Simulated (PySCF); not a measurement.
F3Ti (SMILES [F][Ti]([F])[F]), doublet, geometry from GFN2-xTB (such geometries of metal compounds can be far from the true shape) (the multiplicity is a formal guess); M06L/def2-SVP run with PySCF.

This input is right and runs as meant.

PySCF was given this input:
```python
from pyscf import gto, scf, dft

mol = gto.Mole()
mol.atom = '''
    Ti   -0.00000000    0.00000000    0.00000000
    F    -1.42869175   -0.90303614    0.09992688
    F    -0.02387975    1.54953530   -0.68190165
    F     1.45257150   -0.64649916    0.58197477
'''
mol.basis = 'def2-svp'
mol.spin = 1
mol.verbose = 4
mol.build()

mf = dft.UKS(mol)
mf.xc = 'm06l'
mf.kernel()
mf.analyze()
```

It converges to -1148.78437 Eh.

Edit:
```diff
 mf.xc = 'm06l'
+mf.disp = 'd3-bj'
 mf.kernel()
```

Q: What happens when this is run?

A: The dispersion key is misspelt. The program stops before any SCF cycle: `ValueError: Unknown dispersion version d3-bj.`.

Edit:
```diff
+F     1.45257150   -0.64649916    0.58197477
```

Q: What does the program do after this edit?

A: The line of atom 4 was pasted twice. The program stops before any SCF cycle: `RuntimeError: Electron number 58 and spin 1 are not consistent`.

Edit:
```diff
 mol.spin = 1
+mol.unit = 'Bohr'
 mol.build()
```

Q: Predict the outcome of the edited job.

A: unit='Bohr' was typed over coordinates in ångström. The run doesn't converge: `SCF not converged.`.
